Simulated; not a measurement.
Ligand exchange: SiH(CH3)3 + C2H2F3I → SiH(CH3)2I + C3H5F3

Gas-phase species: SiH(CH3)3 (trimethylsilane), singlet; C2H2F3I (1,1,1-trifluoro-2-iodoethane) `FC(F)(F)CI`, singlet; SiH(CH3)2I, singlet; C3H5F3 (1,1,1-trifluoropropane) `CCC(F)(F)F`, singlet. The partners trade CH3 for I: Si–CH3 and C–I bonds give way to Si–I and C–CH3.

Shapes, held fixed at every level: PBE0-D4/def2-TZVP. Programs: an electronic-structure code. The zero-point and thermal change to 298 K, harmonic and unscaled (PBE0-D4/def2-TZVP), is +7.1 kJ/mol.

```
             level                    kind  ΔH(298 K) (kJ/mol)  less CCSD(T)/def2-TZVPP
PBE0-D4/def2-TZVPP           global hybrid              -118.1                     -7.0
wB97M-V/def2-TZVPP  range-separated hybrid              -114.6                     -3.5
 B2PLYP/def2-TZVPP           double hybrid              -113.9                     -2.8
    MP2/def2-TZVPP     perturbation theory              -116.7                     -5.6
     CCSD/def2-SVP   coupled cluster or CI              -129.0                    -17.9
   CCSD/def2-TZVPP   coupled cluster or CI              -113.5                     -2.4
CCSD(T)/def2-TZVPP   coupled cluster or CI              -111.1                      0.0
```

The highest level, CCSD(T)/def2-TZVPP, gives ΔH(298 K) = -111.1 kJ/mol; the levels span -129.0 to -111.1. The column of differences is taken from that level and isn't an error. No measured value is set beside it here. For atoms past krypton def2 sets carry core potentials with scalar relativity. Outer-core shells of I are correlated, in sets that cover them unevenly.

Cost: 24 timed runs behind this (inputs of 8 to 14 atoms) took 2.8 s to 4.8 min of wall time each (median 9.8 s), on 2 to 4 threads of AMD EPYC 7R13 or Arm Neoverse V2 (where recorded), plus one NVIDIA H100 GPU for 2 of the runs. Some hosts and some GPUs were shared, and the program was a development build.
